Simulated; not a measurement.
The input (input.yaml):

```yaml
crystal:
  periodic: [false, false, false]
  atoms:
    - { symbol: B, position_ang: [-0.001724, 0.502345, -0.452655] }
    - { symbol: F, position_ang: [0.059693, 0.07762, 2.040529] }
    - { symbol: "N", position_ang: [1.26307, 0.089601, -0.85951] }
    - { symbol: H, position_ang: [1.436002, -0.820444, -1.288288] }
    - { symbol: H, position_ang: [2.105001, 0.635218, -0.676193] }
    - { symbol: Cl, position_ang: [-1.446539, -0.469434, -0.812669] }
    - { symbol: H, position_ang: [-0.147807, 1.605321, 0.005107] }
    - { symbol: H, position_ang: [-0.266896, 0.886073, 1.712879] }
basis:
  gaussian: { orbitals: def2-SVP }
hamiltonian:
  xc: pbe
relax:
  f_tol: 0.03
  max_steps: 50
```

Launched with:

```bash
$ dft run input.yaml --threads 2 --pin off --max-ram 3072MiB --backend cpu --events-out ev --progress --plain --runs-dir out
```

Hardware: 2 threads of AMD EPYC 7R43 64-Core Processor (Zen 3), on a shared host.

Task: Roughly how long does this run take, and how much memory?

Result: 14 s, with a peak of 0.15 GiB, for 9 ionic steps.
